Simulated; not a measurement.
Values are calculated unless marked as measured or tabulated.
Q: Neutral nobelium, [Rn] 5f14 7s2. Code: a radial shooting solver on a logarithmic mesh with Libxc functionals. Model: non-relativistic Kohn-Sham, LDA (Slater exchange, Perdew-Wang correlation), spin-polarised, spherical densities, point nucleus. Every spin shell is full or empty, so the densities are truly spherical. Functionals are evaluated on that one density, not self-consistently. Rank these orbital-free kinetic functionals by their error against the exact value of the orbitals, and give that value: Thomas-Fermi, von Weizsacker, TF + vW, TF + vW/5, LC94, APBEK, Thakkar, Pearson, LKT, Ernzerhof.

A: Exact: 32775.1 hartree. From best to worst, with 100 (|E| - |E exact|)/|E exact| (equal figures are ties): LC94 +0.04, APBEK +0.05, Ernzerhof -0.45, Pearson -0.76, Thakkar -0.84, TF + vW/5 +2.26, Thomas-Fermi -4.26, LKT +14.52, TF + vW +28.33, von Weizsacker -67.41.

The calculation behind this took 0.5 s of wall time on one thread (processor not recorded).
